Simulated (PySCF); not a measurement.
Levels of Ra⁵⁷⁺ from EOM-EA-GCCSD

Reference: closed-shell Ra⁵⁸⁺, [Ar] 3d10 4s2; one electron is added. Calculated with PySCF 2.14, two-component X2C-1e with screened spin-orbit coupling, an even-tempered Gaussian basis (18 s from 4.2 bohr⁻², ratio 2.6; 15 p from 5.5 bohr⁻², ratio 2.6; 10 d from 5.5 bohr⁻², ratio 2.6; 6 f from 5.7 bohr⁻², ratio 2.8); frozen [Ar]; the 90 highest virtual spinors dropped; of the others 68 kept and the rest restored at second order. No Breit or QED terms. Binding energies in eV.

```
level  Koopmans  second order  EOM-CCSD
4p1/2    3762.9        3764.5    3764.2
4p3/2    3513.1        3515.1    3515.1
```

For comparison, the ionisation energy of Ra⁵⁷⁺ is 3762 ± 6 eV (theoretical estimate listed by NIST; NIST Atomic Spectra Database, ionization energies).

Cost: the PySCF run behind this needed 12 s (wall time) on one thread of Arm Neoverse V2. The host was shared with other jobs. Work shared with other runs, such as the integrals, isn't counted.
